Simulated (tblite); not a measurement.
C₅H₁₃OP.
Structure used (GFN2-xTB), in Å, numbered top down from 1:
```
atom  x, y, z in Å
C1     2.9418   -0.3669    0.0879
C2     1.6960    0.2930   -0.4898
C3     0.4264   -0.4013   -0.0084
P4    -1.1064    0.3194   -0.7774
C5    -1.3212    1.8111    0.2993
C6    -2.3371   -0.7799    0.1164
O7    -2.2580   -2.1090   -0.3327
H8     3.8403    0.1398   -0.2564
H9     2.9964   -1.4093   -0.2180
H10    2.9224   -0.3301    1.1752
H11    1.6726    1.3447   -0.1938
H12    1.7341    0.2589   -1.5812
H13    0.4508   -1.4575   -0.2924
H14    0.3489   -0.3471    1.0823
H15   -1.2044    1.5589    1.3526
H16   -0.5862    2.5628    0.0204
H17   -2.3136    2.2251    0.1319
H18   -2.1219   -0.8056    1.1888
H19   -3.3482   -0.3694   -0.0283
H20   -2.4379   -2.1267   -1.2796
```

Method: GFN2-xTB as coded in tblite; computed harmonic values from a numerical Hessian at the method's own geometry, unscaled. The method is semi-empirical: single wavenumbers can be off by several per cent or more. One conformer, not necessarily the lowest.

Harmonic wavenumbers (cm⁻¹): 53.6, 63.3, 84.4, 140.2, 159.7, 176.8, 227.8, 261.3, 289.0, 331.1, 359.8, 374.8, 683.3, 712.7, 746.6, 757.0, 831.9, 839.7, 882.7, 902.9, 948.8, 1027.5, 1066.3, 1083.2, 1109.9, 1117.4, 1216.5, 1225.3, 1254.3, 1269.3, 1310.7, 1320.3, 1340.3, 1415.5, 1434.6, 1444.1, 1446.7, 1459.9, 1494.2, 1503.2, 1505.1, 2848.0, 2921.1, 2937.1, 2950.8, 2963.7, 2978.2, 2987.0, 3015.6, 3024.2, 3029.6, 3034.1, 3038.8, 3537.7.

A = 2956, B = 1185, C = 932.9 MHz; mass 120.070 u (most abundant isotopes); point group C1, symmetry number 1.

Problem. What is the zero-point energy?

Solution. ½Σν̃ = 37569 cm⁻¹ = 107.42 kcal/mol.

Problem. Entropy at 400 K, 1 bar (ideal gas, RRHO, classical rotation)?

Solution. Translation 41.75, rotation 29.85, vibration 41.91: S = 113.5 cal/(mol K).

Problem. And Cp and H(400 K) − H(0)?

Solution. Cp = 48.29 cal/(mol K), of which vibrations give 40.34 (their classical limit is 54 R = 107.3); H(400 K) − H(0) = 11.66 kcal/mol without the zero-point energy, 8.48 from vibrations.

Problem. What must be added to the electronic energy to get the Gibbs energy at 400 K and 1 bar?

Solution. ZPE + [H(400 K) − H(0)] − T·S = 107.42 + 11.66 − 45.41 = 73.67 kcal/mol.

Problem. How do the functions run with temperature in this model?

Solution. 
| T (K) | S (cal/(mol K)) | Cp (cal/(mol K)) | H − H(0) (kcal/mol) | G − H(0) (kcal/mol) | ln q(vib) |
| --- | --- | --- | --- | --- | --- |
| 100 | 70.3 | 20.5 | 1.38 | -5.64 | 1.91 |
| 200 | 87.4 | 29.5 | 3.90 | -13.57 | 4.89 |
| 300 | 101.1 | 38.7 | 7.31 | -23.01 | 7.72 |
| 500 | 125.2 | 56.9 | 16.93 | -45.69 | 13.06 |
| 800 | 156.4 | 75.5 | 37.01 | -88.07 | 20.59 |
| 1000 | 174.1 | 83.9 | 52.99 | -121.16 | 25.27 |

q(vib) and H(0) count from the zero-point level.

Problem. Which modes carry the vibrational entropy at 400 K?

Solution. 53.6 cm⁻¹: 5.26; 63.3 cm⁻¹: 4.93; 84.4 cm⁻¹: 4.36; 140.2 cm⁻¹: 3.37; 159.7 cm⁻¹: 3.12; 176.8 cm⁻¹: 2.92 cal/(mol K); the other 48 give 17.95 together.

Problem. Blend soft modes into free rotors: weight 1/[1 + (100 cm⁻¹/ν̃)⁴] for the oscillator and the rest for a rotor with moment μB/(μ + B), μ = h/(8π²ν), B = 10⁻⁴⁴ kg m². What vibrational entropy results?

Solution. 38.49 cal/(mol K) in place of 41.91, which changes −T·S at 400 K by +1.37 kcal/mol.

Hindered rotation and anharmonicity are outside this model. Other conformers, if any are populated, would add a mixing term that is left out. The structure is chiral; the term R ln 2 for an equal mix with its mirror image is left out.
